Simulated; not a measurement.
Born–Oppenheimer molecular dynamics of Cl2GaH3 (6 atoms, charge 0, multiplicity 1). It starts at the highest image of a converged band. Of that band: Neighbouring images differ by up to 1.4 eV, so the band resolves the path poorly. A vibrational analysis at the climbing image gives one clearly imaginary mode, 1557i cm⁻¹: a first-order saddle point.

Level of theory: RHF/def2-SVP.

```yaml
ensemble: NVE (velocity Verlet)
time_step: 0.5 fs
steps_asked: 200
starting_velocities_drawn_for: 100 K
seed: 9004
```

Frames 5 fs apart, positions in Å, forces in eV/Å.

Velocities at 30.0 fs (Å/ps):

```
Ga -0.70 3.91 0.03
H -33.19 26.21 -24.39
Cl 1.72 -0.23 -2.58
H 26.52 -40.47 -24.33
Cl -0.47 -5.00 2.02
H 11.17 -72.31 66.23
```

```xyz
6
Properties=species:S:1:pos:R:3:forces:R:3 time_fs=30.0 energy_less_start_eV=-0.865 T=1770
Ga 0.088 -0.171 -0.066 -0.29 1.36 0.42
H 0.071 0.659 1.320 -0.22 -0.48 -0.46
Cl 2.026 0.142 -0.989 0.32 -0.25 -0.22
H -1.113 -0.490 -1.022 0.12 -0.18 0.14
Cl 0.139 -2.459 1.245 -0.08 -0.71 -0.39
H 0.417 -2.032 2.399 0.15 0.26 0.51
6
Properties=species:S:1:pos:R:3:forces:R:3 time_fs=35.0 energy_less_start_eV=-0.793 T=1634
Ga 0.084 -0.150 -0.066 -0.25 0.52 -0.92
H -0.117 0.748 1.171 -0.14 0.04 0.38
Cl 2.036 0.140 -1.002 0.22 -0.15 0.07
H -0.965 -0.709 -1.115 0.13 -0.03 0.42
Cl 0.138 -2.485 1.260 0.49 -0.44 2.27
H 0.442 -2.409 2.578 -0.45 0.07 -2.21
6
Properties=species:S:1:pos:R:3:forces:R:3 time_fs=40.0 energy_less_start_eV=-0.759 T=1568
Ga 0.079 -0.126 -0.069 -0.05 0.38 -1.05
H -0.336 0.831 1.086 0.08 -0.08 0.12
Cl 2.047 0.137 -1.015 0.03 0.02 0.36
H -0.790 -0.935 -1.114 -0.08 0.08 0.44
Cl 0.138 -2.514 1.284 -0.55 -0.19 -1.97
H 0.409 -2.787 2.445 0.58 -0.21 2.09
6
Properties=species:S:1:pos:R:3:forces:R:3 time_fs=45.0 energy_less_start_eV=-0.579 T=1221
Ga 0.074 -0.101 -0.075 -0.02 0.43 -0.61
H -0.532 0.890 1.026 0.47 -0.40 -0.39
Cl 2.058 0.134 -1.026 -0.18 0.22 0.53
H -0.635 -1.143 -1.011 -0.31 0.16 0.26
Cl 0.137 -2.546 1.304 0.45 -1.67 2.24
H 0.439 -3.127 2.497 -0.42 1.25 -2.02
6
Properties=species:S:1:pos:R:3:forces:R:3 time_fs=50.0 energy_less_start_eV=-0.501 T=1070
Ga 0.069 -0.075 -0.083 0.42 -0.57 -1.32
H -0.630 0.878 0.900 0.19 0.34 0.26
Cl 2.068 0.133 -1.033 -0.40 0.33 0.58
H -0.548 -1.307 -0.846 -0.28 0.43 0.07
Cl 0.138 -2.587 1.333 -0.74 0.91 -1.98
H 0.424 -3.280 2.279 0.81 -1.44 2.40
6
Properties=species:S:1:pos:R:3:forces:R:3 time_fs=55.0 energy_less_start_eV=-0.429 T=931
Ga 0.065 -0.051 -0.096 0.56 -0.62 -1.05
H -0.677 0.933 0.819 0.19 0.47 0.24
Cl 2.076 0.134 -1.036 -0.56 0.34 0.54
H -0.530 -1.377 -0.668 -0.30 0.39 -0.24
Cl 0.137 -2.628 1.357 0.62 -2.30 1.98
H 0.500 -3.535 2.300 -0.52 1.72 -1.47
6
Properties=species:S:1:pos:R:3:forces:R:3 time_fs=60.0 energy_less_start_eV=-0.492 T=1053
Ga 0.063 -0.028 -0.112 0.21 0.43 -0.23
H -0.668 1.081 0.784 0.62 -0.26 -0.35
Cl 2.079 0.137 -1.035 -0.62 0.25 0.46
H -0.586 -1.356 -0.545 -0.35 0.16 -0.42
Cl 0.137 -2.680 1.390 -0.79 1.14 -1.26
H 0.520 -3.545 2.149 0.93 -1.73 1.80
6
Properties=species:S:1:pos:R:3:forces:R:3 time_fs=65.0 energy_less_start_eV=-0.639 T=1336
Ga 0.062 -0.004 -0.130 0.29 0.09 -0.47
H -0.527 1.190 0.688 0.25 0.03 0.04
Cl 2.079 0.142 -1.032 -0.54 0.07 0.34
H -0.718 -1.292 -0.514 -0.09 0.21 -0.26
Cl 0.136 -2.732 1.422 0.80 -2.01 1.42
H 0.648 -3.708 2.191 -0.70 1.61 -1.07
6
Properties=species:S:1:pos:R:3:forces:R:3 time_fs=70.0 energy_less_start_eV=-0.762 T=1572
Ga 0.062 0.019 -0.148 0.17 -0.06 -0.68
H -0.327 1.307 0.600 -0.09 0.21 0.36
Cl 2.075 0.147 -1.026 -0.32 -0.17 0.15
H -0.872 -1.178 -0.544 0.19 0.25 -0.05
Cl 0.137 -2.792 1.458 -0.84 0.90 -0.80
H 0.698 -3.663 2.122 0.89 -1.13 1.01
6
Properties=species:S:1:pos:R:3:forces:R:3 time_fs=75.0 energy_less_start_eV=-0.740 T=1530
Ga 0.063 0.044 -0.170 0.12 1.26 -0.04
H -0.142 1.446 0.583 -0.18 -0.70 0.03
Cl 2.068 0.151 -1.018 -0.02 -0.37 -0.06
H -0.989 -1.014 -0.589 0.09 -0.12 0.00
Cl 0.136 -2.851 1.493 0.81 -1.23 0.88
H 0.867 -3.725 2.168 -0.81 1.16 -0.80
6
Properties=species:S:1:pos:R:3:forces:R:3 time_fs=80.0 energy_less_start_eV=-0.756 T=1560
Ga 0.064 0.072 -0.191 0.01 1.11 -0.01
H -0.005 1.445 0.585 -0.41 -0.38 0.27
Cl 2.062 0.153 -1.012 0.28 -0.51 -0.29
H -1.082 -0.873 -0.636 0.13 -0.22 0.00
Cl 0.137 -2.914 1.531 -0.48 0.27 -0.26
H 0.948 -3.659 2.137 0.47 -0.27 0.29
6
Properties=species:S:1:pos:R:3:forces:R:3 time_fs=85.0 energy_less_start_eV=-0.776 T=1599
Ga 0.065 0.104 -0.212 -0.37 0.28 -0.15
H 0.040 1.365 0.658 -0.43 0.28 0.63
Cl 2.057 0.151 -1.007 0.49 -0.50 -0.46
H -1.139 -0.779 -0.683 0.33 -0.11 -0.02
Cl 0.135 -2.976 1.568 0.64 -0.48 0.42
H 1.118 -3.608 2.141 -0.66 0.53 -0.43
```

Of the whole run (100 fs, mean temperature of the second half 1452 K): The conserved energy stayed within 0.27 meV per atom of its start (net change -0.11 meV per atom), so the integration is sound. The kinetic energy rose, since the run started high on the potential surface and went downhill. It ends in pieces (ClGaH2 + ClH), so much of that is their flight and rotation, not heat. A run of 0.1 ps of so small a system gives no equilibrium averages. The orbitals stay closed-shell, which can raise the energy where a bond breaks towards radicals; this wasn't checked here.

The run took 4.6 min on 1 thread of Arm Neoverse V1, with other jobs on the host, peak memory 0.16 GiB.
